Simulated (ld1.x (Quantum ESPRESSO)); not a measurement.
## Cutoff test, plutonium (Pu), TM

| Item | Value |
| --- | --- |
| Element | plutonium |
| Generator | ld1.x (Quantum ESPRESSO) 7.5 |
| Type | norm-conserving Troullier–Martins (Kleinman–Bylander form) |
| Functional | PBEsol |
| Relativity | scalar-relativistic |
| Frozen core | [Xe] 4f14 5d10 |
| Valence charge | 16 |
| Reference configuration | 5f6 6s2 6p6 6d0 7s1.5 7p0 (charge +0.5) |
| Partial waves | 6p (bound): rc 2.50 bohr; 6d (bound, empty): rc 2.60 bohr; 5f (bound): rc 1.50 bohr; 6s (bound): rc 1.75 bohr |
| Local potential | the s channel |
| Core correction | a·sin(br)/r model core, default radius (core density twice the valence density) |

Occupied shells without a wave of their own: 7s. They enter only through the test configuration that unscreens the potential, and ld1.x also counts them in the model core charge.

The pseudo-atom Hamiltonian at the reference potential is diagonalised in spherical Bessel functions j_l(qr) that vanish at 20 bohr, with q² up to the cutoff. All-electron valence levels (Ry): 6p -1.8665, 7p -0.2123, 6d -0.2915, 5f -0.3630, 6s -3.8258, 7s -0.4658.

Task: How do the lowest levels (Ry) of each channel move with the cutoff, and are there ghosts?

Result:

| cutoff (Ry) | p #1 | p #2 | d #1 | f #1 | f #2 | s #1 | s #2 | s #3 | Σ f·Δε (mRy) |
| --- | --- | --- | --- | --- | --- | --- | --- | --- | --- |
| 8 | -1.8511 | -0.2122 | -0.2869 | 0.0164 | 0.1119 | -3.3843 | -0.4230 | -0.0845 | 3336.9 |
| 15 | -1.8616 | -0.2144 | -0.2913 | 0.0161 | 0.1104 | -3.7106 | -0.4590 | -0.0912 | 2565.3 |
| 25 | -1.8663 | -0.2149 | -0.2915 | 0.0159 | 0.1087 | -3.7947 | -0.4766 | -0.0947 | 2341.4 |
| 40 | -1.8665 | -0.2150 | -0.2915 | 0.0152 | 0.1036 | -3.8156 | -0.4780 | -0.0950 | 2292.4 |
| 60 | -1.8665 | -0.2150 | -0.2915 | -0.0911 | 0.0204 | -3.8244 | -0.4795 | -0.0953 | 1634.8 |
| 90 | -1.8665 | -0.2150 | -0.2915 | -0.3435 | 0.0179 | -3.8257 | -0.4796 | -0.0953 | 117.5 |
| 120 | -1.8665 | -0.2150 | -0.2915 | -0.3627 | 0.0178 | -3.8258 | -0.4796 | -0.0953 | 1.8 |
| 180 | -1.8665 | -0.2150 | -0.2915 | -0.3630 | 0.0178 | -3.8258 | -0.4796 | -0.0953 | 0.3 |
| 400 | -1.8665 | -0.2150 | -0.2915 | -0.3630 | 0.0178 | -3.8258 | -0.4796 | -0.0953 | 0.0 |

Result: no extra level below or beside the all-electron valence levels (p, d, f, s tested); 10 mRy is reached at 110 Ry and 1 mRy at 140 Ry.

ld1.x takes every shell without a wave as core, so the model core holds the 7s electrons as well and exchange and correlation see them twice. This cancels in the reference configuration, but the file is broken for other ones, and its errors say nothing about a proper core correction. Its largest configuration-test error is -1433 meV.

Run time: the calculation behind this took 2.8 s (wall time) on one thread (processor not recorded).
